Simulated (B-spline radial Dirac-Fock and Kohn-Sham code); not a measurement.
The computed values come from a B-spline atomic structure program: configuration-average Dirac-Fock orbitals.

Q: This computed X-ray form factor belongs to an atom or ion in its tabulated ground configuration. Which?

```tsv
sin θ/λ (Å⁻¹)	f₀
0.1	4.999
0.34	4.990
0.42	4.984
0.51	4.977
0.63	4.964
2.19	4.596
2.69	4.412
5.02	3.383
6.17	2.898
```

A: Ra⁸³⁺, with 5 electrons in [He] 2s2 2p1. f₀ tends to the number of electrons as s goes to zero, which the first rows give only roughly, and the rate of fall reflects the nuclear charge, 88.

Q: This computed X-ray form factor belongs to an atom or ion in its tabulated ground configuration. Which?

```
sin θ/λ (Å⁻¹)      f₀
         0.05  18.990
          0.6  17.616
          0.7  17.154
          0.8  16.646
          1.1  14.924
          1.2  14.314
            2   9.799
          2.5   7.859
            4   5.221
```

A: Tb⁴⁶⁺, with 19 electrons in [Ar] 3d1. f₀ tends to the number of electrons as s goes to zero, which the first rows give only roughly, and the rate of fall reflects the nuclear charge, 65.

Q: This computed X-ray form factor belongs to an atom or ion in its tabulated ground configuration. Which?

```
sin θ/λ (Å⁻¹)     f₀
         0.05  6.999
          0.1  6.995
          0.7  6.757
          0.8  6.685
          1.1  6.421
          1.2  6.319
          1.6  5.856
            2  5.331
          2.5  4.648
```

A: Te⁴⁵⁺, with 7 electrons in [He] 2s2 2p3. f₀ tends to the number of electrons as s goes to zero, which the first rows give only roughly, and the rate of fall reflects the nuclear charge, 52.

Q: This computed X-ray form factor belongs to an atom or ion in its tabulated ground configuration. Which?

```
sin θ/λ (Å⁻¹)      f₀
         0.05  27.944
         0.07  27.890
         0.08  27.857
         0.16  27.433
         0.31  25.954
         0.74  18.794
         1.41   9.416
         2.18   5.800
         2.71   4.802
```

A: Rh¹⁷⁺, with 28 electrons in [Ar] 3d10. f₀ tends to the number of electrons as s goes to zero, which the first rows give only roughly, and the rate of fall reflects the nuclear charge, 45.
